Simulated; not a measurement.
Born–Oppenheimer molecular dynamics of C₂H₅FOSi (10 atoms, charge 0, multiplicity 1). It starts at the highest image of a converged band. Of that band: Beside the main top the profile has a ripple of under 15 meV (maxima at images 2, 6), which may be a very shallow well or noise. Neighbouring images differ by up to 2.3 eV, so the band resolves the path poorly. The top lies less than 8 meV above the higher end, about what the thresholds resolve: that end is a shoulder or a very shallow well. A vibrational analysis at the climbing image gives one clearly imaginary mode, 342i cm⁻¹: a first-order saddle point.

Level of theory: UKS LDA/def2-SVP.

```json
{
 "ensemble": "NVE (velocity Verlet)",
 "time step": "0.5 fs",
 "steps asked": "200",
 "starting velocities drawn for": "100 K",
 "seed": "10665"
}
```

Frames 2.5 fs apart, positions in Å, forces in eV/Å.

Velocities at 70.0 fs (Å/ps):

```
F -0.42 -1.49 -0.06
Si 0.49 0.05 -1.50
C -1.10 1.02 0.37
C -1.87 -1.86 1.62
O 1.64 1.11 1.93
H 3.07 3.06 -10.62
H 1.12 1.96 6.66
H -3.53 6.42 7.50
H 1.39 9.39 -6.86
H 1.56 -1.70 -8.02
```

```xyz
10
Properties=species:S:1:pos:R:3:forces:R:3 time_fs=70.0 energy_less_start_eV=0.058 T=44
F -1.814 1.569 1.307 0.58 -0.32 0.06
Si -0.393 0.747 1.257 -0.29 -0.02 -0.37
C -0.439 -0.543 -0.050 -0.37 -0.02 0.37
C 0.725 -0.913 -0.835 -0.45 -0.87 -0.26
O -0.075 -0.009 -1.642 -0.29 -0.11 -0.18
H 0.714 1.770 1.171 -0.07 0.21 0.02
H -0.194 -0.102 2.489 -0.11 0.07 0.04
H -0.901 -0.534 -1.861 0.31 0.26 0.10
H 0.841 -1.960 -1.246 -0.05 0.46 0.10
H 1.693 -0.422 -0.724 0.74 0.34 0.11
10
Properties=species:S:1:pos:R:3:forces:R:3 time_fs=72.5 energy_less_start_eV=0.041 T=60
F -1.814 1.565 1.306 0.55 -0.29 0.05
Si -0.392 0.747 1.253 -0.13 0.09 -0.14
C -0.442 -0.541 -0.048 -0.27 -0.15 0.30
C 0.720 -0.919 -0.832 0.28 0.25 -0.08
O -0.071 -0.006 -1.637 -0.03 0.18 -0.07
H 0.718 1.782 1.145 -0.20 0.06 0.04
H -0.195 -0.094 2.505 -0.10 0.17 -0.13
H -0.903 -0.511 -1.839 -0.04 0.02 -0.04
H 0.842 -1.929 -1.262 -0.06 -0.31 -0.09
H 1.714 -0.419 -0.740 0.01 -0.01 0.14
10
Properties=species:S:1:pos:R:3:forces:R:3 time_fs=75.0 energy_less_start_eV=0.055 T=47
F -1.812 1.560 1.307 0.45 -0.23 0.03
Si -0.391 0.748 1.249 -0.04 0.24 -0.02
C -0.447 -0.539 -0.045 -0.09 -0.31 0.16
C 0.715 -0.924 -0.829 0.80 0.87 -0.02
O -0.068 -0.003 -1.633 0.21 0.41 0.04
H 0.711 1.799 1.122 -0.25 -0.05 0.06
H -0.201 -0.077 2.514 -0.07 0.16 -0.16
H -0.907 -0.488 -1.820 -0.32 -0.18 -0.14
H 0.840 -1.914 -1.282 -0.07 -0.60 -0.11
H 1.737 -0.415 -0.748 -0.64 -0.32 0.15
10
Properties=species:S:1:pos:R:3:forces:R:3 time_fs=77.5 energy_less_start_eV=0.035 T=66
F -1.809 1.554 1.307 0.26 -0.14 0.01
Si -0.391 0.749 1.244 -0.05 0.36 -0.03
C -0.453 -0.539 -0.041 0.08 -0.45 -0.02
C 0.715 -0.926 -0.826 0.35 0.06 -0.42
O -0.064 0.002 -1.629 -0.19 0.25 -0.04
H 0.690 1.813 1.102 -0.15 -0.04 0.05
H -0.211 -0.050 2.514 0.01 0.04 -0.03
H -0.925 -0.473 -1.808 0.13 0.01 0.00
H 0.834 -1.931 -1.307 -0.13 0.07 0.26
H 1.726 -0.428 -0.746 -0.32 -0.16 0.21
10
Properties=species:S:1:pos:R:3:forces:R:3 time_fs=80.0 energy_less_start_eV=0.041 T=60
F -1.805 1.548 1.307 0.03 -0.02 -0.01
Si -0.390 0.750 1.240 -0.10 0.36 -0.09
C -0.458 -0.541 -0.037 0.21 -0.53 -0.17
C 0.716 -0.927 -0.825 -0.73 -0.71 -0.63
O -0.060 0.008 -1.625 -0.33 0.15 -0.05
H 0.660 1.825 1.085 0.04 0.05 0.03
H -0.221 -0.021 2.513 0.08 -0.10 0.14
H -0.937 -0.458 -1.796 0.36 0.09 0.08
H 0.820 -1.944 -1.317 -0.12 0.45 0.44
H 1.699 -0.450 -0.732 0.55 0.25 0.26
10
Properties=species:S:1:pos:R:3:forces:R:3 time_fs=82.5 energy_less_start_eV=0.027 T=74
F -1.802 1.541 1.307 -0.23 0.09 -0.02
Si -0.390 0.752 1.235 -0.08 0.24 -0.04
C -0.462 -0.546 -0.033 0.28 -0.51 -0.21
C 0.714 -0.931 -0.827 -0.81 -0.12 -0.21
O -0.058 0.014 -1.621 0.16 0.30 0.07
H 0.633 1.840 1.069 0.19 0.11 0.00
H -0.226 0.002 2.518 0.13 -0.14 0.16
H -0.930 -0.439 -1.781 -0.07 -0.14 -0.04
H 0.799 -1.935 -1.303 -0.01 0.00 0.14
H 1.700 -0.459 -0.703 0.43 0.17 0.14
10
Properties=species:S:1:pos:R:3:forces:R:3 time_fs=85.0 energy_less_start_eV=0.032 T=69
F -1.798 1.535 1.307 -0.46 0.20 -0.03
Si -0.390 0.755 1.231 0.11 0.08 0.12
C -0.464 -0.553 -0.031 0.23 -0.41 -0.15
C 0.708 -0.935 -0.830 -0.01 0.92 0.45
O -0.055 0.022 -1.616 0.41 0.29 0.10
H 0.616 1.861 1.054 0.20 0.03 -0.01
H -0.224 0.017 2.533 0.14 -0.07 0.00
H -0.927 -0.427 -1.767 -0.28 -0.20 -0.11
H 0.778 -1.928 -1.282 0.10 -0.59 -0.25
H 1.723 -0.460 -0.666 -0.44 -0.26 -0.12
10
Properties=species:S:1:pos:R:3:forces:R:3 time_fs=87.5 energy_less_start_eV=0.032 T=69
F -1.797 1.530 1.307 -0.63 0.27 -0.02
Si -0.389 0.758 1.226 0.36 -0.02 0.27
C -0.466 -0.563 -0.030 0.07 -0.21 -0.04
C 0.702 -0.936 -0.831 0.25 0.43 0.43
O -0.051 0.030 -1.612 0.01 -0.04 -0.05
H 0.610 1.884 1.038 0.10 -0.14 -0.01
H -0.214 0.029 2.547 0.12 0.03 -0.19
H -0.936 -0.426 -1.759 0.16 0.06 0.02
H 0.763 -1.949 -1.273 0.12 -0.10 -0.15
H 1.723 -0.474 -0.636 -0.57 -0.29 -0.26
10
Properties=species:S:1:pos:R:3:forces:R:3 time_fs=90.0 energy_less_start_eV=0.038 T=63
F -1.797 1.525 1.307 -0.69 0.30 -0.02
Si -0.388 0.761 1.222 0.53 -0.07 0.27
C -0.467 -0.573 -0.029 -0.13 0.02 0.13
C 0.697 -0.934 -0.831 -0.28 -0.73 -0.01
O -0.046 0.039 -1.607 -0.12 -0.22 -0.11
H 0.611 1.898 1.022 0.00 -0.26 0.00
H -0.196 0.042 2.551 0.10 0.06 -0.24
H -0.938 -0.421 -1.750 0.30 0.18 0.06
H 0.754 -1.976 -1.272 0.08 0.61 0.07
H 1.694 -0.503 -0.621 0.23 0.11 -0.14
10
Properties=species:S:1:pos:R:3:forces:R:3 time_fs=92.5 energy_less_start_eV=0.040 T=61
F -1.799 1.522 1.307 -0.64 0.27 -0.02
Si -0.386 0.764 1.219 0.49 -0.11 0.11
C -0.469 -0.583 -0.026 -0.29 0.23 0.31
C 0.690 -0.936 -0.830 -0.50 -0.83 -0.10
O -0.042 0.046 -1.603 0.26 -0.12 -0.01
H 0.612 1.898 1.005 -0.01 -0.24 -0.02
H -0.172 0.059 2.542 0.09 0.01 -0.11
H -0.924 -0.408 -1.739 -0.16 0.00 -0.08
H 0.751 -1.970 -1.269 0.04 0.42 -0.06
H 1.677 -0.527 -0.614 0.72 0.37 -0.03
10
Properties=species:S:1:pos:R:3:forces:R:3 time_fs=95.0 energy_less_start_eV=0.027 T=74
F -1.804 1.519 1.307 -0.47 0.20 -0.01
Si -0.383 0.767 1.216 0.26 -0.19 -0.08
C -0.472 -0.592 -0.023 -0.37 0.35 0.37
C 0.682 -0.942 -0.829 0.42 0.29 0.33
O -0.037 0.053 -1.599 0.37 -0.12 0.04
H 0.613 1.884 0.988 0.08 -0.10 -0.06
H -0.143 0.075 2.527 0.08 -0.08 0.10
H -0.919 -0.394 -1.732 -0.34 -0.05 -0.14
H 0.750 -1.943 -1.271 0.02 -0.40 -0.40
H 1.697 -0.532 -0.610 -0.04 0.08 -0.15
10
Properties=species:S:1:pos:R:3:forces:R:3 time_fs=97.5 energy_less_start_eV=0.027 T=74
F -1.810 1.516 1.307 -0.23 0.10 0.00
Si -0.379 0.769 1.212 -0.02 -0.27 -0.13
C -0.477 -0.600 -0.018 -0.33 0.36 0.27
C 0.675 -0.946 -0.827 1.02 0.58 0.32
O -0.031 0.060 -1.595 -0.13 -0.32 -0.02
H 0.618 1.865 0.967 0.16 0.07 -0.10
H -0.110 0.088 2.518 0.04 -0.10 0.20
H -0.930 -0.381 -1.733 0.13 0.16 -0.01
H 0.749 -1.936 -1.295 -0.01 -0.42 -0.32
H 1.715 -0.531 -0.615 -0.62 -0.16 -0.20
```

Of the whole run (100 fs, mean temperature of the second half 55 K): The conserved energy stayed within 0.045 meV per atom of its start (net change 0.014 meV per atom), so the integration is sound. A run of 0.1 ps of so small a system gives no equilibrium averages. The orbitals stay closed-shell, which can raise the energy where a bond breaks towards radicals; this wasn't checked here.

The run took 4.2 min on 2 threads of Arm Neoverse V2, with other jobs on the host, peak memory 0.14 GiB.
